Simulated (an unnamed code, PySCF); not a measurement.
C₂H₄BrFOSi (SMILES C=C[Si](O)(F)Br), singlet, geometry from GFN2-xTB. Base run: CASSCF(6,5)/STO-3G run with PySCF.

Here is a job for PySCF.
```python
from pyscf import gto, scf, mcscf
import numpy

mol = gto.M(
    atom='''
C    -2.49167801    0.14957330   -1.73071749
C    -1.71087526   -0.58839019   -0.95814219
Si    0.08393899   -0.21712787   -0.62818962
O     0.58476383    0.95655203   -1.60250735
F     1.00740976   -1.51220765   -0.86005499
Br    0.47377708    0.31115717    1.47805845
H    -2.12045777    1.02784496   -2.23172994
H    -3.52850262   -0.09552706   -1.89739539
H    -2.12340395   -1.46128954   -0.46784599
H     1.48554189    1.26861468   -1.64670792
''',
    basis='sto-3g',
    verbose=4,
)

mf = scf.RHF(mol)
mf.kernel()
mc = mcscf.CASSCF(mf, 5, 6)
mc.fix_spin_(ss=0.0)
mc.kernel()
occ = numpy.linalg.eigvalsh(mc.fcisolver.make_rdm1(mc.ci, mc.ncas, mc.nelecas))[::-1]
ss = mc.fcisolver.spin_square(mc.ci, mc.ncas, mc.nelecas)[0]
print('natural occupations', occ.round(4), ' <S^2>', round(ss, 4))
```

Programs used: unnamed code, PySCF; a row that names a program was run with it.

Variants of this job, named by their change:

| change | ΔE vs base (kcal/mol) | natural occupations | <S^2> of the state |
|---|---|---|---|
| base | 0.000 | 2.00 1.98 1.90 0.10 0.02 | 0.00 |
| active space = 6 electrons, 8 orbitals | -12.40 | 1.98 1.98 1.89 0.11 0.02 0.02 0.00 0.00 | 0.00 |
| code = unnamed; correction = SC-NEVPT2, all electrons | ? | - | - |
| fix_spin_ = off | 0.000 | 2.00 1.98 1.90 0.10 0.02 | 0.00 |
| active space = 4 electrons, 4 orbitals | 12.02 | 1.98 1.88 0.12 0.02 | 0.00 |
| correction = SC-NEVPT2 | ? | 2.00 1.98 1.90 0.10 0.02 | 0.00 |
| solver = newton | 6.15 | 2.00 1.98 1.89 0.12 0.02 | 0.00 |
| conv_tol = 1e-5 | 0.000 | 2.00 1.98 1.90 0.10 0.02 | 0.00 |
| orbitals = fixed (CASCI) | 39.01 | 2.00 2.00 1.99 0.01 0.00 | 0.00 |
| active space = 8 electrons, 8 orbitals | ? | ? | 0.00 |
| start = MP2 natural orbitals | 6.15 | 2.00 1.98 1.89 0.12 0.02 | 0.00 |

Problem. Complete the blanks.

Solution. 
- code = unnamed; correction = SC-NEVPT2, all electrons, ΔE vs base (kcal/mol): -93.2
- correction = SC-NEVPT2, ΔE vs base (kcal/mol): -91.7
- active space = 8 electrons, 8 orbitals, ΔE vs base (kcal/mol): -9.78
- active space = 8 electrons, 8 orbitals, natural occupations: 1.99 1.98 1.97 1.88 0.12 0.03 0.02 0.01

Active orbitals are taken around the Fermi level unless the row says otherwise; CASSCF can end in different local minima, and two programs can end on different orbitals. State-averaged rows give the lowest state.

The unnamed code warned in this series: other orbitals give a lower active-space energy.
